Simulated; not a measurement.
```yaml
crystal:
  periodic: [false, false, false]
  atoms:
    - {symbol: Ru, position_ang: [-0.006754, 0.827732, 1.443666]}
    - {symbol: C, position_ang: [-1.822247, 1.396213, 1.057601]}
    - {symbol: O, position_ang: [-2.898780, 1.811891, 0.966161]}
    - {symbol: C, position_ang: [-0.539730, 0.198391, 3.156326]}
    - {symbol: O, position_ang: [-0.858785, -0.162422, 4.209999]}
    - {symbol: C, position_ang: [0.515379, 2.626276, 1.769122]}
    - {symbol: O, position_ang: [0.828015, 3.719322, 1.992087]}
    - {symbol: C, position_ang: [1.809202, 0.216428, 1.755141]}
    - {symbol: O, position_ang: [2.884441, -0.067063, 2.076948]}
    - {symbol: Ru, position_ang: [0.512255, 0.757008, -1.390582]}
    - {symbol: C, position_ang: [1.131117, 2.542373, -1.597502]}
    - {symbol: O, position_ang: [1.511439, 3.626206, -1.748727]}
    - {symbol: C, position_ang: [0.617408, 0.039418, -3.147661]}
    - {symbol: O, position_ang: [0.690812, -0.375688, -4.226783]}
    - {symbol: C, position_ang: [-1.316821, 1.326994, -1.703662]}
    - {symbol: O, position_ang: [-2.351840, 1.736764, -2.021293]}
    - {symbol: C, position_ang: [2.314877, 0.148204, -1.005622]}
    - {symbol: O, position_ang: [3.431755, -0.140730, -0.909853]}
    - {symbol: Ru, position_ang: [-0.505751, -1.584545, -0.052769]}
    - {symbol: C, position_ang: [-1.132678, -2.666792, 1.378683]}
    - {symbol: O, position_ang: [-1.518113, -3.345743, 2.234647]}
    - {symbol: C, position_ang: [1.323031, -2.133318, 0.297465]}
    - {symbol: O, position_ang: [2.358706, -2.609236, 0.499823]}
    - {symbol: C, position_ang: [-0.591458, -2.740191, -1.559567]}
    - {symbol: O, position_ang: [-0.652279, -3.463102, -2.462840]}
    - {symbol: C, position_ang: [-2.308500, -0.953752, -0.400059]}
    - {symbol: O, position_ang: [-3.424691, -0.730638, -0.610769]}
basis:
  gaussian: {orbitals: def2-TZVP, fitting: {mean_field: def2-universal-jkfit}}
hamiltonian: {xc: {name: r2SCAN50}, dispersion: d3bj}
scf: {lower_state_search: off}
output: {forces: true}
```

```sh
$ dft run in.yaml --threads 2 --pin off --events-out ev --progress --plain --max-ram 32768MiB --backend cuda --devices 0, --max-vram 18GiB
```

It prints (some lines left out):

```
Warning: the engine holds no damping parameters fitted to this dispersion correction and functional, so the run takes those fitted to r2scan50 beside the three-body term, which d3bj leaves out (hamiltonian.dispersion, under Limitations)
Functional definition: r2SCAN50
  name "r2SCAN50"
  cite "Bursch, Neugebauer, Ehlert & Grimme, J. Chem. Phys. 156, 134105 (2022) doi:10.1063/5.0086040"
  cite "Furness, Kaplan, Ning, Perdew & Sun, J. Phys. Chem. Lett. 11, 8208 (2020) doi:10.1021/acs.jpclett.0c02405"
  cite "Furness, Kaplan, Ning, Perdew & Sun, J. Phys. Chem. Lett. 11, 9248 (2020) doi:10.1021/acs.jpclett.0c03077"
  parent r2scan
  parameter a = 0.5
  parameter k0 = 0.174
  parameter k1 = 0.065
  parameter a1 = 4.9479
  exchange = (1 - a)*r2scan_x(k0 = k0, k1 = k1, a1 = a1) + a*exact_x
  correlation = r2scan_c
these checks for a lower state are left out or cut short: stability, starts, cluster_reference, orbital_swaps, neighbouring_geometries, increment
2589 factors; integrals over basis functions are off by at most 1.0e0 eV
mean field evaluation 1: about -44724.9979 eV, gradient 1.0e2 eV
mean field evaluation 2: about -44702.6957 eV, gradient 1.6e2 eV
mean field evaluation 4: about -44740.9162 eV, gradient 2.7e1 eV
mean field evaluation 8: about -44742.1689 eV, gradient 3.5e-1 eV
mean field evaluation 16: about -44742.1693 eV, gradient 6.8e-4 eV
mean field -44742.16932571 eV, -1644.2443953881 hartree, gradient 6.1e-6 eV, S^2 0.000000; 0 other end points of the search recorded, 0 dependent functions left out
the calculation of the forces begins
reference -44742.16933789 eV, -1644.2443958357 hartree; 108, 108 occupied and 756, 756 virtual orbitals, 2589 factors
Total energy: -44742.93282552 eV, -1644.2724534888 hartree
Atom 0 at    -0.006754     0.827732     1.443666 Å, force    -0.001616    -0.012811    -0.023385 eV/Å
Atom 1 at    -1.822247     1.396213     1.057601 Å, force    -3.611173     1.509559    -0.105443 eV/Å
Atom 2 at    -2.898780     1.811891     0.966161 Å, force     4.058701    -1.602509     0.282852 eV/Å
Atom 3 at    -0.539730     0.198391     3.156326 Å, force    -1.072374    -1.179840     3.599962 eV/Å
Atom 4 at    -0.858785    -0.162422     4.209999 Å, force     1.199626     1.343788    -3.986535 eV/Å
Atom 5 at     0.515379     2.626276     1.769122 Å, force     1.050975     3.707301     0.807346 eV/Å
Atom 6 at     0.828015     3.719322     1.992087 Å, force    -1.176048    -4.124172    -0.862001 eV/Å
Atom 7 at     1.809202     0.216428     1.755141 Å, force     3.607297    -0.836610     1.280167 eV/Å
Atom 8 at     2.884441    -0.067063     2.076948 Å, force    -4.055232     1.034133    -1.275043 eV/Å
Atom 9 at     0.512255     0.757008    -1.390582 Å, force    -0.007577    -0.012335     0.021960 eV/Å
Atom 10 at     1.131117     2.542373    -1.597502 Å, force     1.299275     3.673219    -0.564344 eV/Å
Atom 11 at     1.511439     3.626206    -1.748727 Å, force    -1.438549    -4.088504     0.591733 eV/Å
Atom 12 at     0.617408     0.039418    -3.147661 Å, force     0.267468    -1.364907    -3.683400 eV/Å
Atom 13 at     0.690812    -0.375688    -4.226783 Å, force    -0.284808     1.548938     4.081173 eV/Å
Atom 14 at    -1.316821     1.326994    -1.703662 Å, force    -3.401883     1.480038    -1.258284 eV/Å
Atom 15 at    -2.351840     1.736764    -2.021293 Å, force     3.881703    -1.577716     1.256989 eV/Å
Atom 16 at     2.314877     0.148204    -1.005622 Å, force     3.817823    -0.864673     0.127817 eV/Å
Atom 17 at     3.431755    -0.140730    -0.909853 Å, force    -4.233315     1.057471    -0.301681 eV/Å
Atom 18 at    -0.505751    -1.584545    -0.052769 Å, force     0.009486     0.025250     0.000916 eV/Å
Atom 19 at    -1.132678    -2.666792     1.378683 Å, force    -1.315581    -2.345947     2.874858 eV/Å
Atom 20 at    -1.518113    -3.345743     2.234647 Å, force     1.458060     2.579423    -3.218158 eV/Å
Atom 21 at     1.323031    -2.133318     0.297465 Å, force     3.403534    -1.816838     0.670976 eV/Å
Atom 22 at     2.358706    -2.609236     0.499823 Å, force    -3.883251     1.862084    -0.760528 eV/Å
Atom 23 at    -0.591458    -2.740191    -1.559567 Å, force    -0.224949    -2.493576    -3.038395 eV/Å
Atom 24 at    -0.652279    -3.463102    -2.462840 Å, force     0.236816     2.744570     3.397876 eV/Å
Atom 25 at    -2.308500    -0.953752    -0.400059 Å, force    -3.815488     0.528730    -0.714280 eV/Å
Atom 26 at    -3.424691    -0.730638    -0.610769 Å, force     4.231082    -0.774065     0.796853 eV/Å
Dipole moment:    -0.000102     0.000056    -0.000058 e Å
Checks for a lower state left out: stability, starts, cluster_reference, orbital_swaps, neighbouring_geometries, increment
```

Run time 21 s (2 threads of AMD EPYC 7R13 on a shared host and a share (18 GiB) of an NVIDIA H100 80GB HBM3), peak host memory 1.6 GiB.

In the def2 sets Ru takes a core potential; there is no spin–orbit coupling.
